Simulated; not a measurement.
Results of a calculation; reference values are marked as such.
All-electron atom: the hassium anion Hs- in [Rn] 5f14 6d7 7s2. Level of theory: scalar-relativistic Kohn-Sham, PBE, spin-unpolarised, spherical densities, finite nucleus; Fermi nuclear charge, rms radius 5.97 fm (estimated from 0.836 A^(1/3) + 0.57 fm); hard spherical wall at 10 bohr (a radial shooting solver on a logarithmic mesh with Libxc functionals).

Radial electron density D(r) = 4 pi r^2 rho(r):

```
   r/bohr * D(r) (the largest magnitude, 224, reaches the edge; | marks zero)
 0.001027 |             *
 0.001414 |                  *
 0.001932 |                        *
  0.00266 |                              *
 0.003634 |                                    *
 0.005005 |                                        *
 0.006837 |                                        *
 0.009415 |                                    *
  0.01297 |                                  *
  0.01771 |                                     *
  0.02439 |                                                *
  0.03333 |                                                      *
  0.04589 |                                               *
   0.0632 |                                           *
  0.08634 |                                                    *
   0.1189 |                                               *
   0.1624 |                                   *
   0.2237 |                                         *
   0.3081 |                           *
   0.4209 |               *
   0.5796 |               *
   0.7918 |         *
     1.09 |    *
     1.49 |  *
    2.052 |*
    2.825 |*
     3.86 *
    5.315 *
    7.261 *
```

D(r) has 5 maxima, at r = 0.00587, 0.0331, 0.0950, 0.226, 0.522 bohr, and minima at 0.0131, 0.0588, 0.164, 0.438 bohr, inside which lie 1.78, 10.61, 30.33, 62.97 electrons.

The run behind this took 0.22 s on one thread (processor not recorded).
